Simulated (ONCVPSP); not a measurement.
Plane-wave convergence, ONCV potential for zirconium (Zr)

ONCVPSP 4.0.1 input, shortened (lines: element, Z, core and valence counts, functional; n l f; lmax; l rc ep ncon nbas qcut; lloc lpopt rc5 dvloc0; l nproj debl; icmod fcfact rcfact), LDA (Perdew-Wang 92), scalar-relativistic:

```
  Zr 40.00    6    4  -001012      upf
    1    0    2.00
    2    0    2.00
    2    1    6.00
    3    0    2.00
    3    1    6.00
    3    2   10.00
    4    0    2.00
    4    1    6.00
    4    2    2.00
    5    0    2.00
    3
    0    1.90    0.00    4    8    6.70
    1    1.60    0.00    5    8    9.60
    2    2.30    0.00    4    8    6.80
    3    2.50    0.36    4    7    4.40
    4    4    1.00   -1.00
    0    2    1.70
    1    2    2.50
    2    2    3.60
    3    1    2.50
    4    0.25    0.00
```

**Question.** For each optimised wave give the share of its norm inside rc, the residual kinetic energy above qcut (Ha) and the cutoffs (Ha) for errors of 10, 1, 0.1 and 0.01 mHa per electron.

**Answer.**

| wave | norm inside rc | residual KE | 10 mHa | 1 mHa | 0.1 mHa | 0.01 mHa |
| --- | --- | --- | --- | --- | --- | --- |
| 4s | 0.935 | 1.1e-06 | 11.1 | 15.2 | 18.1 | 20.3 |
| 5s | 0.055 | 1.2e-06 | 7.8 | 13.5 | 17.3 | 20.1 |
| 4p | 0.718 | 1.1e-06 | 21.8 | 30.2 | 36.6 | 41.5 |
| p projector 2 | 0.067 | 3.7e-07 | 16.9 | 27.1 | 34.1 | 39.4 |
| 4d | 0.594 | 1.0e-07 | 10.2 | 13.9 | 16.8 | 19.2 |
| d projector 2 | 0.180 | 5.4e-06 | 14.1 | 17.5 | 20.0 | 23.0 |
| f projector 1 | 0.079 | 1.8e-04 | 4.0 | 7.5 | 11.6 | 28.9 |

The occupied waves need 30 Ha and 37 Ha for 1 and 0.1 mHa. Note: no bound ghost flagged; GHOST(+) flagged for f at 66.7 eV, s at 121.7 eV. 1 of 4 tests not solved or not reliable.

Run time: the ONCVPSP run behind this took 4.5 s of wall time on one thread (processor not recorded).
